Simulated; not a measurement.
Reactions of `C[NH][GeH2][CH3]`.

Computed with an electronic-structure code on PBE0-D4/def2-TZVP structures; ΔE is electronic, products minus reactants. CCSD(T)/CBS adds triple-zeta CCSD(T) − MP2 to the extrapolated MP2 energy (def2 sets, frozen cores). This one scheme is used for every species, atoms too. Open shells (•) are unrestricted, without spin–orbit coupling. Spin–orbit coupling would lower the free atoms: a little for C; clearly for Ge. Bonds to Br, Ge, Zn are less sure, by a few kJ/mol each and by 10 to 20 or more in all where they break to atoms, as the def2 sets lack core-valence functions. Scalar relativity is left out up to krypton. Each species was taken in one conformer, which may not be the lowest.

```csv
reaction,CCSD/CBS(def2) (kcal/mol),HF/CBS(def2) (kcal/mol),CCSD(T)/CBS(def2) (kcal/mol)
`C[NH][GeH2][CH3]` + HBr → `[CH3][GeH2][Br]` + CH₃NH₂,-21.1,-24.5,-20.6
`C[NH][GeH2][CH3]` → `[CH3][GeH]` + CH₃NH₂,38.7,34.2,39.8
`C[NH][GeH2][CH3]` → `[CH2]` (triplet) + `C[NH][GeH3]`,109.6,75.6,112.4
`C[NH][GeH2][CH3]` → `[CH3][GeH2]`• + `C[NH]`•,83.8,54.0,86.3
`C[NH][GeH2][CH3]` → 2 C• + Ge• + 9 H• + N•,1056.5,779.3,1069.0
`C[NH][GeH2][CH3]` → `C[N](C)[GeH3]`,14.7,13.8,14.5
`C[NH][GeH2][CH3]` + HCl → `C[NH][GeH2][Cl]` + CH₄,-25.6,-29.8,-25.5
`C[NH][GeH2][CH3]` + H₂ → `C[NH][GeH3]` + CH₄,-8.8,-13.8,-7.9
`C[NH][GeH2][CH3]` + `[NH2][Zn][OH]` → `C[O][Zn][NH2]` + `C[NH][GeH3]`,24.3,19.2,24.7
`C[NH][GeH2][CH3]` → `[GeH2]` + `CNC`,53.6,46.0,55.0
```

Largest T1 diagnostic: 0.017, for `[NH2][Zn][OH]`.

Wall-clock times of runs on species here (2 to 13 atoms): PBE0-D4/def2-TZVP relaxation (18 runs), 0.15 to 33 s each; PBE0-D4/def2-TZVP vibrational analysis (18 runs), 0.15 s to 3.4 min each. They ran on 2 to 4 threads of various AMD EPYC, Arm Neoverse and Intel Xeon processors (where recorded). Some hosts were shared, and the program was a development build.
